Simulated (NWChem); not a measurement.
```tsv
	SMILES	formula	geometry optimised at
A	C(=C/[SiH3])/Cl	C2H5ClSi	PBE0/def2-SVP
B	N[Si]Cl	SiNH2Cl, singlet	PBE0/def2-SVP
C	O=C/C=N/[SiH3]	C2H5NOSi	B3LYP/6-31G* (spherical d)
D	[SiH3][Cd][SiH3]	CdSi2H6	PBE0/def2-SVP
```

Task: Rank by dipole moment, lowest first, as NWChem gives it at Hartree-Fock/def2-SVP; def2 core potentials past Kr. Flexible species stand in one conformer each, which need not be the lowest.

Result: D (0.00 D), A (1.58 D), C (2.25 D), B (2.87 D)
